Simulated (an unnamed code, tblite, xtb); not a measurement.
## A ladder of methods for C3H2F4 (2,3,3,3-tetrafluoropropene)

The species is C3H2F4 (9 atoms), meant as a singlet with charge 0. As SMILES, `C=C(F)C(F)(F)F`. Geometry: relaxed at PBE0-D4/def2-TZVP.

Quantity: the dipole moment, in D. The values are calculated.

```
                             level            kind  program  value (D)   CPU time
                         IPEA1-xTB  semi-empirical   tblite       3.21          –
                          GFN2-xTB  semi-empirical      xtb       3.10          –
                          GFN0-xTB  semi-empirical      xtb       1.68          –
                          GFN1-xTB  semi-empirical   tblite       2.63          –
                         HF/STO-3G    Hartree–Fock  unnamed       1.37      1.4 s
                          HF/3-21G    Hartree–Fock  unnamed       2.76      2.2 s
                       HF/def2-SVP    Hartree–Fock  unnamed       2.56      8.6 s
                       SVWN5/6-31G             LDA  unnamed       2.19      6.2 s
                     PBE/6-311+G**             GGA  unnamed       2.14       27 s
B3LYP/6-31G* (spherical functions)   global hybrid  unnamed       1.80       18 s
```

The values span 1.37 to 3.21 D. Sets without polarisation functions give poor dipoles. CPU times are rough (shared hosts, several kinds of processor): they show what a rung costs within a factor of a few.

Wall-clock times with 9 atoms in the input: unnamed code (6 runs), 1.4 to 28 s each. They ran on one thread of various Arm Neoverse and Intel Xeon processors. The machines were shared, and the unnamed code was a development build.
